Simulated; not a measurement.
Values are calculated unless marked as measured or tabulated.
Exchange energies: the exact (Fock) value of the Kohn-Sham orbitals and density-functional approximations, as 100 (|E| - |E exact|)/|E exact|, negative where the magnitude is too small. Species: At23+ [Kr] 4d10 4f14 5s2; Sr2+ [Kr]; Tl3+ [Xe] 4f14 5d10. Level of theory: non-relativistic Kohn-Sham, r2SCAN, spin-polarised, spherical densities, point nucleus; meta-GGA in the generalised Kohn-Sham scheme (a radial shooting solver on a logarithmic mesh with Libxc functionals). Every spin shell is full or empty, so the densities are truly spherical. Functionals are evaluated on that one density, not self-consistently.

functional          At23+      Sr2+      Tl3+
exact (hartree)  -360.177  -101.683  -351.588
LDA                 -3.92     -5.47     -3.81
PBE                 -0.38     -0.46     -0.37
PBEsol              -1.85     -2.52     -1.81
SOGGA               -1.86     -2.54     -1.82
B86b                -0.04     +0.01     -0.03
EV93                -0.42     -0.10     -0.53
TPSS                -0.47     -0.17     -0.45
revTPSS             -0.95     -0.86     -0.92
MS2                 -0.71     -0.47     -0.69

Timing: 3 timed runs behind this took 0.24 to 0.34 s of wall time each, on one thread (processor not recorded).
